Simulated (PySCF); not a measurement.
Al(H)3(HOMe) (CH7AlO), SMILES OC.[AlH3] (of its parts, which are bonded in the computed structure), neutral, multiplicity 1.

Geometry: B3LYP-D3(BJ)/def2-SVP.

These are TDA-M06-2X/def2-SVPD run with PySCF values and carry that method's errors.

Vertical excitations. Gas-phase values at a fixed geometry.

Computed excitation energies, oscillator strengths and character:
```csv
state,energy (eV),λ (nm),f,main pairs
S1,6.04,205,0.007,HOMO→LUMO 76 %
S2,6.21,200,0.020,HOMO−1→LUMO 77 %
S3,7.14,174,0.041,"HOMO→LUMO+1 62 %, HOMO→LUMO+2 15 %, HOMO→LUMO 12 %"
S4,7.31,169,0.043,"HOMO−1→LUMO+1 62 %, HOMO−1→LUMO+2 14 %, HOMO−1→LUMO 11 %"
S5,7.50,165,0.032,"HOMO→LUMO+2 25 %, HOMO→LUMO+1 24 %, HOMO→LUMO+3 21 %, HOMO→LUMO+4 10 %"
S6,7.71,161,0.053,"HOMO→LUMO+3 28 %, HOMO−1→LUMO+4 19 %, HOMO→LUMO+5 15 %, HOMO−1→LUMO+5 7 %"
S7,7.85,158,0.086,"HOMO−1→LUMO+3 56 %, HOMO−1→LUMO+1 18 %, HOMO→LUMO+3 10 %"
S8,8.03,154,0.040,"HOMO→LUMO+2 54 %, HOMO→LUMO+3 17 %, HOMO→LUMO+4 12 %"
S9,8.20,151,0.047,HOMO−1→LUMO+2 74 %
S10,8.33,149,0.061,"HOMO→LUMO+4 42 %, HOMO→LUMO+5 20 %, HOMO−1→LUMO+4 10 %"
T1,5.75,215,0,"HOMO→LUMO 66 %, HOMO→LUMO+3 14 %"
T2,5.90,210,0,"HOMO−1→LUMO 65 %, HOMO−1→LUMO+3 14 %, HOMO−1→LUMO+1 12 %"
T3,6.94,179,0,"HOMO→LUMO+1 27 %, HOMO→LUMO 20 %, HOMO→LUMO+2 14 %, HOMO→LUMO+3 12 %"
T4,7.11,174,0,"HOMO−1→LUMO+1 21 %, HOMO−1→LUMO 17 %, HOMO→LUMO+1 14 %, HOMO−1→LUMO+2 14 %"
```
Triplets are in the Tamm–Dancoff approximation.
